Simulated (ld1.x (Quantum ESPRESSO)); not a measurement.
## LDA (PZ) ultrasoft dataset for ytterbium, fully relativistic all-electron reference.

```
Element                 : Yb
Generator               : ld1.x (Quantum ESPRESSO) 7.5
Type                    : ultrasoft
Functional              : LDA (PZ)
Relativity              : fully relativistic
Frozen core             : [Kr] 4d10
Valence charge          : 24
Reference configuration : 4f14 5s2 5p6 5d1 6s1 6p0
Partial waves           : 5s (bound): rcut 1.55, rcutus 1.75 bohr; 6s (bound): rcut 1.55, rcutus 1.75 bohr; 5p (bound): rcut 2.40, rcutus 2.85 bohr; 6p (bound, empty): rcut 2.40, rcutus 2.85 bohr; 5d (bound): rcut 3.05, rcutus 3.65 bohr; 5d channel at 1 Ry: rcut 3.05, rcutus 3.65 bohr; 4f (bound): rcut 1.25, rcutus 1.40 bohr; 4f channel at 0.2 Ry: rcut 1.25, rcutus 1.40 bohr
Local potential         : all-electron potential smoothed inside 3.00 bohr (lloc = -1)
Core correction         : a·sin(br)/r model core inside 1.20 bohr
Augmentation charge     : PSQ, inside the norm-conserving radii
```

Open shells are filled in proportion to 2j + 1 (rel_dist='average').

Does the potential have ghost states?

No extra level below or beside the all-electron valence levels (s, p1/2, p3/2, d3/2, d5/2, f5/2, f7/2 tested).

Is the overlap operator S = 1 + Σ q|β⟩⟨β| positive definite (Bessel basis up to 400 Ry)?

Yes: its lowest eigenvalue is 0.09 (p3/2 channel).

Test run stopped at test 1 of 7 (negative rho).

The calculation behind this took 4.9 s of wall time on one thread (processor not recorded).
